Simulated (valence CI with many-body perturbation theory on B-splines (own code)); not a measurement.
## Basis-set convergence for Og113+

Calculated by valence CI with perturbative core correlation (CI+MBPT): three valence electrons over a frozen Dirac-Fock core [He], a basis of 9 s, 9 p, 8 d, 6 f, 3 g, 1 h functions for each j, with the one-electron correlation potential Σ1, the two-electron term Σ2, the three-electron term Σ3, Breit, model QED; selected CI, second order for the rest, scaled by the run's own slope (own B-spline code, finite nucleus).

No measured spectrum was set against this ion. As an estimate, large intervals hold to a few tenths of a per cent, small ones and those within an open d or f shell to about a per cent. The start configuration was taken from a lighter ion of the sequence.

The reference run has the lowest level (2s^2 2p1/2) J=1/2 and an ionisation energy of 62383.3 eV. Its largest variational space holds 8641 state functions.

Levels are named by their leading jj configuration (3d3/2^4 stands for four electrons in 3d with j = 3/2), which in mixed levels can hold well under half, so a name can repeat and another be missing. Letters in brackets count levels of one name in rising energy.

Changed runs:
A. basis 6 s, 6 p, 5 d, 3 f, 1 g
B. basis 5 s, 5 p, 4 d, 2 f

Excitation energies of the reference run in eV, and shifts in cm⁻¹:

```csv
Level,Reference,A,B
(2s 2p1/2^2) J=1/2,397,-401,-995
(2s^2 2p3/2) J=3/2,15547,+1232,+1302
(2s 2p1/2 2p3/2) J=3/2 [a],15719,+945,+522
(2s 2p1/2 2p3/2) J=5/2,15745,+2399,+2623
(2s 2p1/2 2p3/2) J=3/2 [b],15918,+1811,+2027
(2s 2p1/2 2p3/2) J=1/2,15927,+1906,+1863
(2p1/2^2 2p3/2) J=3/2,16316,+125,-418
(2s 2p3/2^2) J=5/2,31325,+2288,+2074
(2s 2p3/2^2) J=1/2,31552,+1913,+1683
(2s 2p3/2^2) J=3/2,31556,+2260,+2311
(2p1/2 2p3/2^2) J=3/2,31741,+1845,+1444
(2p1/2 2p3/2^2) J=5/2,31747,+2353,+2436
Ionisation energy (eV),62383.3,+0.18,+0.15
```

Timing: 3 timed runs behind this needed 5.7 to 16 s of wall time each, on one thread of Arm Neoverse N1. The hosts were shared with other jobs.
